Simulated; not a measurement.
`C[CH](C)[GaH][CH](C)C` + H₂ → `C[CH](C)[GaH2]` + propane  (hydrogenolysis of a Ga–C bond)

Program: an electronic-structure code. Geometries: PBE0-D4/def2-TZVP. ΔE: electronic, gas phase. CCSD(T)/CBS adds triple-zeta CCSD(T) − MP2 to the extrapolated MP2 energy (def2 sets, frozen cores). This one scheme is used for every species. DFT in def2-TZVPP. B3LYP here is the variant with VWN-RPA as its local correlation; programs differ in this. HSE06 is defined as in plane-wave codes. For Ga outer-core shells are correlated without core-valence functions, which leaves a few kJ/mol of doubt a bond. Scalar relativity is left out up to krypton. Each species was taken in one conformer, which may not be the lowest.

```tsv
level	ΔE (kJ/mol)	difference from CCSD(T)/CBS
LDA (SPW92)	-45.5	-6.0
PBE-D4	-42.1	-2.6
revPBE-D4	-37.3	2.2
BLYP-D4	-41.4	-1.9
B97M-V	-64.0	-24.5
PBE0-D4	-48.6	-9.1
B3LYP-D4	-48.0	-8.5
r2SCANh-D4	-48.8	-9.3
r2SCAN0-D4	-51.5	-12.0
HSE06-D4	-48.7	-9.2
CAM-B3LYP-D4	-54.8	-15.3
ωB97M-V	-49.8	-10.3
B2PLYP	-55.3	-15.8
PBE-QIDH	-51.2	-11.7
revPBE	-58.1	-18.6
BLYP	-62.8	-23.3
r2SCAN	-50.9	-11.4
PBE0	-59.0	-19.5
B3LYP	-65.6	-26.1
r2SCANh	-53.0	-13.5
r2SCAN0	-56.0	-16.5
HSE06	-58.7	-19.2
BHLYP	-71.6	-32.1
CAM-B3LYP	-65.9	-26.4
LC-ωPBE	-60.5	-21.0
RPA@PBE/def2-TZVPP	-42.6	-3.1
HF/def2-SVP	-92.0	-52.5
CCSD/def2-SVP	-62.4	-22.9
CCSD(T)/def2-SVP	-56.7	-17.2
HF/def2-TZVPP	-87.7	-48.2
MP2/def2-TZVPP	-34.7	4.8
SCS-MP2/def2-TZVPP	-44.6	-5.1
CCSD/def2-TZVPP	-50.7	-11.2
CCSD(T)/def2-TZVPP	-43.3	-3.8
HF/def2-QZVPP	-88.7	-49.2
MP2/def2-QZVPP	-32.8	6.7
SCS-MP2/def2-QZVPP	-43.3	-3.8
HF/CBS(def2)	-88.8	-49.3
MP2/CBS(def2)	-30.9	8.6
CCSD/CBS(def2)	-46.9	-7.4
CCSD(T)/CBS	-39.5	0
```

Largest T1 diagnostic among the species: 0.011.

At CCSD(T), def2-SVP lies −17.2 kJ/mol from the extrapolated value and def2-TZVPP −3.8 kJ/mol. In def2-TZVPP, CCSD(T) changes the Hartree–Fock value by +44.4 kJ/mol (the triples alone add +7.4 kJ/mol) and MP2 changes it by +53.0 kJ/mol.

CCSD(T)/CBS has its own doubt, a few kJ/mol and more with outer-core shells, so smaller differences from it don't rank the levels.

Wall-clock times of runs on species here (2 to 22 atoms): CCSD(T)/def2-QZVPP single point, 0.15 s on 2 threads; CAM-B3LYP-D4/def2-TZVPP single point (4 runs), 0.1 to 11 s each on 2 to 5 threads, plus one NVIDIA H100 GPU for one of the runs; B97M-V/def2-TZVPP single point (4 runs), 0.15 to 9 s each on 2 to 5 threads, plus one NVIDIA H100 GPU for one of the runs; PBE0-D4/def2-TZVP vibrational analysis (3 runs), 0.15 s to 2.5 min each on 2 to 4 threads. They ran on AMD EPYC 7R13 or Arm Neoverse V2 (where recorded). Some hosts and some GPUs were shared with other jobs. The program was a development build.
